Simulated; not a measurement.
Values are calculated unless marked as measured or tabulated.
Q: Coherent X-ray form factor from a spherical all-electron density. Code: a radial shooting solver on a logarithmic mesh with Libxc functionals. Model: scalar-relativistic Kohn-Sham, r2SCAN, spin-unpolarised, spherical densities, finite nucleus; meta-GGA in the generalised Kohn-Sham scheme; Fermi nuclear charge, rms radius of each element as measured or else 0.836 A^(1/3) + 0.57 fm.

sin(theta)/lambda (1/angstrom),f0 (electrons)
0.05,100.756
0.1,97.511
0.15,93.199
0.2,88.476
0.25,83.647
0.3,78.881
0.4,70.050
0.5,62.580
0.6,56.450
0.8,47.160
1,40.455
1.25,34.188
1.5,29.190
2,21.376

The species is in the configuration that NIST lists as its ground one. Which atom or ion scatters so?

A: The lawrencium ion Lr+, [Rn] 5f14 7s2. Extrapolating in s^2 from the first two rows gives f0(0) = 101.8, near the electron count 102; among species with that count, the fall with angle is slower the higher Z, and the table is that of Z = 103; from so few rows the species is fixed only to a neighbour or two.

Timing: the run behind this needed 0.24 s of wall time on one thread (processor not recorded).
